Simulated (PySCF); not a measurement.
C2H2BF2N, SMILES FB1C=N[C@H]1F. Atoms are numbered in the order given.

```xyz
8

F      1.9626    -0.0775     0.0442
B      0.7313     0.2731     0.3294
C     -0.1254     1.5325     0.0777
N     -1.1247     0.7723    -0.2533
C     -0.6554    -0.5029     0.3530
F     -0.8272    -1.5776    -0.4531
H     -0.1246     2.6169    -0.0776
H     -1.1934    -0.6702     1.2989
```

The structure is a stationary point at PBE0-D3(BJ)/def2-SVP. The structure was generated by enumeration; whether it is a known compound was not checked.

Calculation: PySCF with PBE/def2-TZVP.

Atomic charges (e):

```
atom    IAO  meta-Löwdin
----  -----  -----------
F1        ?        -0.23
B2        ?         0.32
C3        ?        -0.07
N4    -0.20        -0.16
C5     0.10         0.14
F6    -0.28        -0.27
H7     0.17         0.14
H8        ?         0.13
```

Problem. Fill in the missing entries. (Estimate from the structure and the level; the computed values follow.)

Solution. 
- F1, IAO: -0.25
- B2, IAO: 0.42
- C3, IAO: -0.12
- H8, IAO: 0.16

Computed Mayer and Wiberg (Löwdin basis) orders of the bonds:
```tsv
bond	Mayer	Wiberg
F1–B2	1.30	2.15
B2–C3	1.04	1.25
C3–N4	1.71	2.04
B2–C5	0.98	1.11
N4–C5	0.92	1.21
C5–F6	1.08	1.73
C3–H7	0.93	0.87
C5–H8	0.93	0.83
```
